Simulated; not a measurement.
`C#C[SiH2]C[SiH3]` and `C#C[SiH2]CO` differ in one atom or group.

PBE0-D4/def2-TZVP geometries, multiplicity 1. Each molecule was computed in one conformer, which needn't be the lowest.

```csv
property,`C#C[SiH2]C[SiH3]`
size of the dipole moment (ωB97M-V/def2-TZVPP) / D,1.16
LUMO energy (B3LYP/def2-TZVPP) / eV,-0.44
size of the dipole moment (B3LYP/def2-TZVPP) / D,1.11
size of the dipole moment (PBE/def2-TZVPP) / D,1.13
HOMO energy (PBE0/def2-TZVPP) / eV,-8.18
HOMO–LUMO gap (PBE/def2-TZVPP) / eV,5.83
```

Question: Give the same properties after the change, and the shifts. (An estimate is asked.)

Answer: the program gave:
| property | `C#C[SiH2]CO` | shift |
| --- | --- | --- |
| size of the dipole moment (ωB97M-V/def2-TZVPP) / D | 1.46 | 0.30 |
| LUMO energy (B3LYP/def2-TZVPP) / eV | -0.52 | -0.08 |
| size of the dipole moment (B3LYP/def2-TZVPP) / D | 1.42 | 0.31 |
| size of the dipole moment (PBE/def2-TZVPP) / D | 1.30 | 0.17 |
| HOMO energy (PBE0/def2-TZVPP) / eV | -7.55 | 0.63 |
| HOMO–LUMO gap (PBE/def2-TZVPP) / eV | 4.80 | -1.03 |

With PBE0 the HOMO rises by 0.63 eV and the LUMO falls by 0.07 eV, so the gap narrows by about 0.70 eV. PBE moves the HOMO by 0.93 eV and ωB97M-V by 0.52 eV. Dipoles are sizes alone; their direction can turn.

B3LYP here is the variant with VWN-RPA as its local correlation; programs differ in this.

Positive LUMOs are unbound, so they and the gaps depend on the basis.

Wall times of runs on species here (11 to 13 atoms): PBE0-D4/def2-TZVPP single point (2 runs), 2.2 to 3.7 s each; B97M-V/def2-TZVPP single point, 4.7 s; wB97M-V/def2-TZVPP single point (2 runs), 6.5 to 15 s each; PBE0-D4/def2-TZVP relaxation (2 runs), 21 s each; PBE0-D4/def2-TZVP vibrational analysis, 2.9 min. They ran on 4 threads of Arm Neoverse V1 or virtual AMD Turin. The hosts were shared, so the times are rough. The program was a development build.
